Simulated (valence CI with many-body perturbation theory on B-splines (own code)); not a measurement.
# Cm⁵⁶⁺: magnetic and hyperfine properties of the levels

Level of theory: configuration interaction combined with many-body perturbation theory (CI+MBPT): four valence electrons over a frozen Dirac-Fock core [Kr], radial functions for each j: 7 s, 7 p, 8 d, 6 f, 4 g, 1 h, with the one-electron correlation potential Σ1 (screened to all orders), the two-electron term Σ2, the three-electron term Σ3, Breit, model QED; selected single and double excitations, second order for the rest, scaled by the run's own slope (own B-spline code, finite nucleus).

The last digits are not significant, and no measured levels were compared; by estimate large intervals hold to a few tenths of a per cent, small ones and those within an open d or f shell to about a per cent. Excitations out of the core, of the other parity, are not computed and may begin above about 197 eV (a cautious bound); beyond it only levels of the ground parity were kept, without lifetimes.

A/g_I is the dipole constant over the nuclear g factor μ/I (μ in nuclear magnetons, uniformly magnetised nucleus), B/Q the quadrupole constant per barn. Both hold the static response of the core; the bare values leave it out. Large factors of s and p1/2 electrons are usually good to 5 to 10 %; those of open d and f shells near neutrality can be off by tens of per cent, and small factors of p3/2, d and f electrons come from cancelling terms and can be off by a factor of two or in sign, in half-filled shells by more. B is blank for J = 1/2, where it vanishes, and for nearly pure S terms. Energies count from the lowest level. Levels with J = 0 are left out.

Levels are named by their leading jj configuration (3d3/2^4 stands for four electrons in 3d with j = 3/2), which in mixed levels can hold well under half, so a name can repeat and another be missing. Letters in brackets count levels of one name in rising energy.

| Level | E (cm⁻¹) | g | A/g_I (MHz) | A/g_I bare | B/Q (MHz/b) | B/Q bare |
| --- | --- | --- | --- | --- | --- | --- |
| (4d3/2^3 4d5/2) J=1 | 542240 | 1.493 | -10000 | -7240 | 13300 | 12700 |
| (4d3/2^3 4d5/2) J=4 | 600180 | 1.051 | 47700 | 47800 | 1060 | 398 |
| (4d3/2^3 4d5/2) J=2 | 615860 | 1.172 | 32200 | 33000 | 56000 | 54200 |
| (4d3/2^3 4d5/2) J=3 | 629030 | 1.092 | 43100 | 43400 | 44500 | 42900 |
| (4d3/2^2 4d5/2^2) J=2 [a] | 1122500 | 1.341 | 5950 | 7740 | 25400 | 24600 |
| (4d3/2^2 4d5/2^2) J=4 [a] | 1141500 | 1.133 | 37400 | 38000 | -22500 | -22100 |
| (4d3/2^2 4d5/2^2) J=3 [a] | 1147800 | 1.194 | 28100 | 29000 | 8340 | 8000 |
| (4d3/2^2 4d5/2^2) J=5 | 1166800 | 1.082 | 42500 | 42700 | 39800 | 38300 |
| (4d3/2^2 4d5/2^2) J=6 | 1183300 | 1.064 | 45700 | 45800 | 51400 | 49400 |
| (4d3/2^2 4d5/2^2) J=1 | 1189500 | 1.028 | 53000 | 52900 | 9620 | 9210 |
| (4d3/2^2 4d5/2^2) J=3 [b] | 1200400 | 1.042 | 50200 | 50200 | 7680 | 7410 |
| (4d3/2^2 4d5/2^2) J=4 [b] | 1208000 | 1.032 | 49000 | 48900 | -8110 | -7590 |
| (4d3/2^2 4d5/2^2) J=2 [b] | 1214300 | 1.065 | 45300 | 45500 | 26400 | 25500 |
| (4d3/2^2 4d5/2^2) J=2 [c] | 1271100 | 0.958 | 61000 | 60500 | -8570 | -8420 |
| (4d3/2^2 4d5/2^2) J=4 [c] | 1293600 | 1.169 | 32400 | 33200 | 75300 | 72800 |
| (4d3/2^2 4d5/2^2) J=2 [d] | 1353500 | 1.081 | 45000 | 45200 | -35400 | -34100 |
| (4d3/2 4d5/2^3) J=4 [a] | 1724000 | 1.182 | 29200 | 30000 | -49600 | -48100 |
| (4d3/2 4d5/2^3) J=3 [a] | 1728000 | 1.233 | 20000 | 21200 | 6790 | 6800 |
| (4d3/2 4d5/2^3) J=1 [a] | 1750900 | 1.069 | 38200 | 38300 | 18300 | 17500 |
| (4d3/2 4d5/2^3) J=5 | 1761400 | 1.134 | 36300 | 36900 | -31100 | -30200 |
| (4d3/2 4d5/2^3) J=6 | 1765500 | 1.086 | 41800 | 42000 | 62600 | 60800 |
| (4d3/2 4d5/2^3) J=2 [a] | 1795300 | 1.052 | 48400 | 48400 | 36900 | 35400 |
| (4d3/2 4d5/2^3) J=3 [b] | 1804600 | 1.084 | 42400 | 42700 | 8570 | 8680 |
| (4d3/2 4d5/2^3) J=1 [b] | 1869000 | 1.378 | 7510 | 9620 | -34200 | -32900 |
| (4d3/2 4d5/2^3) J=3 [c] | 1871400 | 1.055 | 46200 | 46300 | 63700 | 61300 |
| (4d3/2 4d5/2^3) J=4 [b] | 1874500 | 1.051 | 46600 | 46600 | 60500 | 58700 |
| (4d3/2 4d5/2^3) J=2 [b] | 1887100 | 1.116 | 38800 | 39300 | -83800 | -81000 |
| (4d5/2^4) J=4 | 2354200 | 1.173 | 29200 | 30000 | -52800 | -50800 |
| (4d5/2^4) J=2 | 2394600 | 1.148 | 30000 | 30600 | 39300 | 37900 |

The calculation behind this took 73 s of wall time on one thread of Intel Xeon at 2.3 GHz. The host was shared with other jobs.
